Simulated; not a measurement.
Values are calculated unless marked as measured or tabulated.
Cm45+, configuration [Kr] 4d10 4f4.75 5d0.25 (fractional occupations, a model configuration). Code: a radial shooting solver on a logarithmic mesh with Libxc functionals. Model: Dirac Kohn-Sham, PBE, spin-unpolarised, spherical densities, finite nucleus; open shells fill j = l - 1/2 first; Fermi nuclear charge, rms radius 5.8153 fm.

Normalised radial functions P(r) = r R(r) (large component), r in bohr:

| r | 4p3/2 | 4d3/2 | 4f7/2 |
|---|---|---|---|
| 0.0007654 | 0.0048 | 0.0001 | 0.0000 |
| 0.0008699 | 0.0061 | 0.0002 | 0.0000 |
| 0.0009966 | 0.0078 | 0.0002 | 0.0000 |
| 0.001133 | 0.0098 | 0.0003 | 0.0000 |
| 0.001287 | 0.0124 | 0.0004 | 0.0000 |
| 0.001463 | 0.0156 | 0.0005 | 0.0000 |
| 0.001663 | 0.0196 | 0.0007 | 0.0000 |
| 0.00189 | 0.0246 | 0.0009 | 0.0000 |
| 0.002148 | 0.0309 | 0.0012 | 0.0000 |
| 0.002442 | 0.0387 | 0.0016 | 0.0000 |
| 0.002775 | 0.0484 | 0.0021 | 0.0000 |
| 0.003179 | 0.0612 | 0.0028 | 0.0000 |
| 0.003613 | 0.0761 | 0.0038 | 0.0000 |
| 0.004107 | 0.0943 | 0.0051 | 0.0000 |
| 0.004668 | 0.1166 | 0.0068 | 0.0000 |
| 0.005305 | 0.1435 | 0.0092 | 0.0000 |
| 0.006029 | 0.1758 | 0.0124 | 0.0001 |
| 0.006853 | 0.2144 | 0.0167 | 0.0001 |
| 0.007788 | 0.2598 | 0.0225 | 0.0002 |
| 0.008852 | 0.3127 | 0.0304 | 0.0003 |
| 0.01014 | 0.3775 | 0.0416 | 0.0005 |
| 0.01153 | 0.4464 | 0.0559 | 0.0009 |
| 0.0131 | 0.5223 | 0.0748 | 0.0014 |
| 0.01489 | 0.6035 | 0.0997 | 0.0022 |
| 0.01692 | 0.6870 | 0.1322 | 0.0034 |
| 0.01923 | 0.7685 | 0.1742 | 0.0054 |
| 0.02186 | 0.8415 | 0.2277 | 0.0085 |
| 0.02484 | 0.8979 | 0.2950 | 0.0131 |
| 0.02824 | 0.9274 | 0.3778 | 0.0202 |
| 0.03235 | 0.9160 | 0.4844 | 0.0317 |
| 0.03677 | 0.8521 | 0.6023 | 0.0477 |
| 0.04179 | 0.7256 | 0.7351 | 0.0711 |
| 0.0475 | 0.5293 | 0.8779 | 0.1047 |
| 0.05398 | 0.2632 | 1.0217 | 0.1518 |
| 0.06135 | -0.0623 | 1.1526 | 0.2167 |
| 0.06973 | -0.4230 | 1.2520 | 0.3039 |
| 0.07925 | -0.7803 | 1.2965 | 0.4179 |
| 0.09007 | -1.0820 | 1.2608 | 0.5624 |
| 0.1032 | -1.2751 | 1.1084 | 0.7510 |
| 0.1173 | -1.2778 | 0.8402 | 0.9592 |
| 0.1333 | -1.0687 | 0.4496 | 1.1894 |
| 0.1515 | -0.6442 | -0.0442 | 1.4279 |
| 0.1722 | -0.0452 | -0.5984 | 1.6539 |
| 0.1957 | 0.6428 | -1.1490 | 1.8418 |
| 0.2224 | 1.3034 | -1.6210 | 1.9643 |
| 0.2528 | 1.8153 | -1.9428 | 1.9966 |
| 0.2873 | 2.0865 | -2.0656 | 1.9239 |
| 0.3292 | 2.0735 | -1.9672 | 1.7327 |
| 0.3741 | 1.8155 | -1.6951 | 1.4658 |
| 0.4252 | 1.4108 | -1.3192 | 1.1502 |
| 0.4833 | 0.9700 | -0.9214 | 0.8290 |
| 0.5493 | 0.5855 | -0.5722 | 0.5426 |
| 0.6243 | 0.3067 | -0.3120 | 0.3181 |
| 0.7096 | 0.1372 | -0.1470 | 0.1643 |
| 0.8064 | 0.0514 | -0.0588 | 0.0734 |
| 0.9166 | 0.0158 | -0.0195 | 0.0278 |
| 1.05 | 0.0035 | -0.0048 | 0.0080 |
| 1.193 | 0.0007 | -0.0010 | 0.0020 |
| 1.356 | 0.0001 | -0.0002 | 0.0004 |
| 1.542 | 0.0000 | 0.0000 | 0.0001 |
| 1.752 | 0.0000 | 0.0000 | 0.0000 |

4p3/2: eigenvalue -2894.0 eV, 2 radial nodes at r = 0.0600, 0.174 bohr, <r> = 0.314 bohr, 90 % of the charge inside 0.449 bohr. 4d3/2: eigenvalue -2628.8 eV, 1 radial node at r = 0.150 bohr, <r> = 0.303 bohr, 90 % of the charge inside 0.444 bohr. 4f7/2 (empty): eigenvalue -2215.3 eV, 0 radial nodes, <r> = 0.289 bohr, 90 % of the charge inside 0.432 bohr.

Run time: the run behind this took 0.13 s of wall time on one thread (processor not recorded).
